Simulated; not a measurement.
Calculated with an electronic-structure code (gas phase, PBE0-D4/def2-TZVP geometries, no zero-point term in ΔE). CCSD(T)/CBS adds triple-zeta CCSD(T) − MP2 to the extrapolated MP2 energy (def2 sets, frozen cores). This one scheme is used for every species. DFT in def2-TZVPP. Each species was taken in one conformer, which may not be the lowest.

`N[SiH2]OCF` + NH₃ → `NCO[SiH2]N` + H–F  (substitution at a C–F bond)

Q: Is it downhill or uphill in electronic energy at CCSD(T)/CBS, and by how much? (Estimate.)

A: Computed: Downhill: ΔE = -5.9 kJ/mol.

Q: What do these levels give: B97M-V, ωB97X-V, ωB97M-V, MP2/def2-SVP, HF/def2-QZVPP, CCSD/CBS(def2)? (Best estimate.)

A: Computed: B97M-V 7.3, ωB97X-V 3.7, ωB97M-V 2.4, MP2/def2-SVP -5.4, HF/def2-QZVPP 11.1, CCSD/CBS(def2) -4.8 kJ/mol.

Largest T1 diagnostic among the species: 0.011.

In def2-TZVPP, CCSD(T) changes the Hartree–Fock value by −14.5 kJ/mol (the triples alone add −1.2 kJ/mol) and MP2 changes it by −20.3 kJ/mol. At CCSD(T), def2-SVP lies +5.4 kJ/mol from the extrapolated value and def2-TZVPP +2.5 kJ/mol.

Wall-clock times of runs on species here: PBE0-D4/def2-TZVP vibrational analysis (4 runs), 1.2 s to 2.7 min each. They ran on 2 to 4 threads of various AMD EPYC and Arm Neoverse processors (where recorded). Some shared hosts; development build.
